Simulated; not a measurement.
Correlation energies from several functionals, in hartree. Species: B2+ [He] 2s1; O4+ [He] 2s2; N6+ 1s1; Ca2+ [Ar]. Calculated with a radial shooting solver on a logarithmic mesh with Libxc functionals: non-relativistic Kohn-Sham, PBE, spin-polarised, spherical densities, point nucleus. Every spin shell is full or empty, so the densities are truly spherical. Functionals are evaluated on that one density, not self-consistently.

functional,B2+,O4+,N6+,Ca2+
PW92,-0.18949,-0.30772,-0.044980,-1.5128
VWN5,-0.19042,-0.30914,-0.044906,-1.5199
PZ,-0.18866,-0.30716,-0.045281,-1.5100
Wigner,-0.11104,-0.20650,0,-0.94684
Chachiyo,-0.18594,-0.30179,-0.044541,-1.4869
PBE,-0.055411,-0.10089,-0.0061754,-0.74050
PBEsol,-0.071135,-0.12483,-0.0087199,-0.85854
LYP,-0.067173,-0.12386,0,-0.78864
P86,-0.057615,-0.12123,0.0011966,-0.84273
AM05,-0.16577,-0.27003,-0.039249,-1.3773
TPSS,-0.053629,-0.10277,0,-0.74492
SCAN,-0.052952,-0.10284,0,-0.72439
B95,-0.068225,-0.13225,0,-0.87940
Tao-Mo,-0.038441,-0.079326,0,-0.68637

Timing: 4 timed runs behind this needed 0.1 to 0.2 s of wall time each, on one thread (processor not recorded).
